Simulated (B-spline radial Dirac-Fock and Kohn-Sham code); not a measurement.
# How the binding energies of Pa⁹⁺ add up

System: Pa⁹⁺, configuration [Xe] 4f14 5d10 6s2 6p2; nuclear rms radius 5.6995 fm (A = 231).

The computed values come from a radial atomic solver: Dirac-Fock ΔSCF + Breit + QED. Electron correlation is not included. Energies are counted from the vacuum level.

All terms are in eV, carry their sign (relaxation lowers the binding energy) and add up to the binding energy; ⟨r⟩ is the mean radius of the orbital in the initial state.

```csv
subshell,−ε (Koopmans),relaxation,Breit,self-energy,vacuum polarisation,binding energy,⟨r⟩ (bohr)
1s,113534.3,-99.03,-461.87,-326.48,80.28,112727.2,0.014
2s,21402.3,-57.50,-56.90,-52.92,12.51,21247.5,0.057
2p1/2,20606.7,-63.26,-94.18,-4.31,1.39,20446.4,0.047
2p3/2,16977.1,-57.39,-50.76,-4.79,-0.38,16863.8,0.057
3s,5556.7,-30.55,-11.15,-12.42,2.92,5505.5,0.149
3p1/2,5196.2,-32.12,-18.89,-1.31,0.35,5144.2,0.141
3p3/2,4353.6,-28.91,-9.45,-1.25,-0.12,4313.8,0.159
3d3/2,3783.7,-32.56,-8.24,0.82,-0.14,3743.6,0.137
3d5/2,3613.1,-31.50,-5.40,0.38,-0.13,3576.5,0.142
4s,1540.9,-11.91,-2.50,-3.27,0.77,1524.0,0.325
4p1/2,1377.9,-12.07,-4.36,-0.27,0.08,1361.3,0.324
4p3/2,1156.5,-10.43,-1.85,-0.25,-0.04,1144.0,0.359
4d3/2,895.4,-10.66,-1.32,0.26,-0.04,883.6,0.357
4d5/2,854.3,-10.17,-0.65,0.15,-0.04,843.6,0.367
4f5/2,510.1,-10.91,0.05,0.23,-0.03,499.5,0.359
4f7/2,499.6,-10.65,0.35,0.19,-0.03,489.5,0.364
5s,445.8,-2.98,-0.53,-0.78,0.19,441.7,0.684
5p1/2,380.3,-2.85,-0.91,-0.03,0.01,376.5,0.713
5p3/2,328.3,-2.28,-0.32,-0.03,-0.02,325.7,0.786
5d3/2,228.1,-1.91,-0.15,0.08,-0.01,226.1,0.871
5d5/2,220.1,-1.76,-0.02,0.06,-0.01,218.4,0.897
6s,158.8,-0.39,-0.13,-0.20,0.05,158.1,1.400
6p,130.3,-0.26,-0.12,0.00,0.00,129.9,1.632
```

For the deepest level, K (1s), the Breit terms make up -0.410 % of the binding energy, QED -0.218 % and orbital relaxation -0.088 %.

Spin-orbit splittings: 2p 3582.6 eV, 3p 830.4 eV, 3d 167.1 eV, 4p 217.3 eV, 4d 40.08 eV, 4f 9.95 eV, 5p 50.80 eV, 5d 7.72 eV.

Going to the tabulated ground configuration of the next ion removes an electron from P2,3 (6p), computed at 129.9 eV. NIST lists 137 ± 2.2 eV as the ionisation energy of this species (theoretical), +7.06 eV from the computed value. Where a p, d or f shell is open in either ion the computed value averages over both j values and all terms, while the table refers to the lowest levels; that difference holds spin-orbit splitting (largest in heavy or highly charged ions), term energies where several electrons share open shells, and correlation, and it can reach 10 % or more.
